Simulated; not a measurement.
One composition, many first guesses: C3H12Si2, drawn as CCC([SiH3])[SiH3]. Multiplicity 1 throughout.

Start A:

```xyz
17

C     -0.4329     1.2853    -1.3851
C     -0.5762    -0.2153    -1.1276
C      0.3409    -0.7115     0.0044
Si    -0.6842    -1.4578     1.3864
Si     1.3813     0.6710     0.7408
H      0.3137     1.7342    -0.6984
H     -1.4088     1.7849    -1.2086
H     -0.1265     1.4710    -2.4365
H     -1.6384    -0.4506    -0.8962
H     -0.3117    -0.7414    -2.0713
H      1.0190    -1.5045    -0.3763
H     -1.5147    -2.5464     0.8499
H     -1.5483    -0.4230     1.9737
H      0.2091    -1.9910     2.4255
H      2.3314     1.1798    -0.2587
H      0.5034     1.7616     1.1904
H      2.1429     0.1536     1.8876
```
Charge 0, spin multiplicity 1.

Method: PBE0/def2-TZVP, restricted as run.

```tsv
	start	first stationary point	final structure	point group; torsions C1-C2-C3-Si4, H6-C1-C2-C3, Si5-C3-Si4-H12 (°)	ΔE (kcal/mol)
A	torsions set: C1-C2-C3-Si4 = 120 deg, H6-C1-C2-C3 = 0 deg, Si5-C3-Si4-H12 = 180 deg	minimum	same bonds	Cs; 65, 60, 177	0.6
B	flat 2D drawing with 0.05 A of noise	minimum	same bonds	C1; 174, 63, 64	0.0
C	force-field geometry of the drawing	minimum	same bonds	C1; -174, -63, 56	0.0
D	torsions set: C1-C2-C3-Si4 = -120 deg, H6-C1-C2-C3 = -120 deg, Si5-C3-Si4-H12 = -120 deg	minimum	same bonds	C1; -174, -63, -64	0.0
E	torsions set: C1-C2-C3-Si4 = -120 deg, H6-C1-C2-C3 = -60 deg, Si5-C3-Si4-H12 = 120 deg	minimum	same bonds	C1; -174, -63, 175	0.0
```

ΔE is the electronic energy of the final structure above the lowest one found. Bonds are judged by distance (1.2 times the sum of covalent radii, 1.32 for bridging hydrogen, 1.5 where pieces are held stiffly; atoms across a flat four-ring of two O, N, S or halogen bridges, and doubly bridged s-block atoms, are not joined). An optimiser finds the nearest stationary point, so a lower structure may exist.
